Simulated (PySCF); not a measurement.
Pu⁹³⁺ (plutonium, charge +93) across methods

1s1, 2S determinant. Computed with PySCF 2.14 in an uncontracted even-tempered set (15 s from 350 bohr⁻², ratio 2.2; 7 p from 530 bohr⁻², ratio 2.4; 4 d from 1600 bohr⁻², ratio 2.4; 3 f from 2400 bohr⁻², ratio 2.4; 3 g from 3600 bohr⁻², ratio 2.4), with no relativity, point nucleus.

| method | E (hartree) | mean ε 1s α (eV) | Σ⟨r²⟩ (bohr²) | ⟨S²⟩ |
| --- | --- | --- | --- | --- |
| r2SCAN | -4418.00 | -119690.9 | 0.0003396 | 0.750 |
| UHF | -4417.99806 | -120219.9 | 0.0003395 | 0.750 |
| PBE0 | -4417.54 | -119769.2 | 0.0003397 | 0.750 |
| LDA | -4413.90 | -119538.1 | 0.0003400 | 0.750 |
| BHandHLYP | -4417.87 | -119922.7 | 0.0003396 | 0.750 |
| r2SCANh | -4418.00 | -119743.8 | 0.0003396 | 0.750 |

Task: Estimate the same row for PBE.

Result: E (hartree) = -4417.39; mean ε 1s α (eV) = -119618.9; Σ⟨r²⟩ (bohr²) = 0.0003398; ⟨S²⟩ = 0.750.

A non-relativistic calculation at this Z misses sizeable relativistic shifts. For one electron the Hartree and exchange-correlation energies should cancel; what remains is the self-interaction error.
